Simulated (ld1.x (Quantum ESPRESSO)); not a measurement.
cadmium (Cd): TM pseudisation with LDA (PZ), scalar-relativistic reference atom.

```json
{"Element": "Cd", "Generator": "ld1.x (Quantum ESPRESSO) 7.5", "Type": "norm-conserving Troullier–Martins (Kleinman–Bylander form)", "Functional": "LDA (PZ)", "Relativity": "scalar-relativistic", "Frozen core": "[Ar] 3d10", "Valence charge": "20", "Reference configuration": "4s2 4p6 4d10 5s1.5 5p0.5", "Partial waves": "4s (bound): rc 0.95 bohr; 4p (bound): rc 1.10 bohr; 4d (bound): rc 1.65 bohr", "Local potential": "all-electron potential smoothed inside 0.75 bohr (lloc = -2)", "Core correction": "none"}
```

Occupied shells without a wave of their own: 5p, 5s. They enter only through the test configuration that unscreens the potential.

All-electron outer shells of the reference configuration (LDA (PZ), scalar-relativistic, ld1.x):

```tsv
shell	level (eV)	outermost node (bohr)	outermost maximum (bohr)
3p	-601.94	0.14	0.32
3d	-395.00	–	0.27
4s	-106.86	0.43	0.79
4p	-68.01	0.43	0.84
4d	-12.89	0.42	0.98
5s	-6.63	1.06	2.29
5p	-1.84	1.19	3.17
```

(1) Does this generation succeed?

Answers

(1) No. ld1.x (Quantum ESPRESSO) 7.5 stopped with "run_pseudo: Errors in PS-KS equation": the pseudo-atom solver did not find the valence states with the expected number of nodes, which is the usual sign of a ghost state. Before that it printed "Warning: n=2, l=0 expected 1 nodes, found 2".

Cost: the calculation behind this lasted 0.43 s of wall time on one thread (processor not recorded).
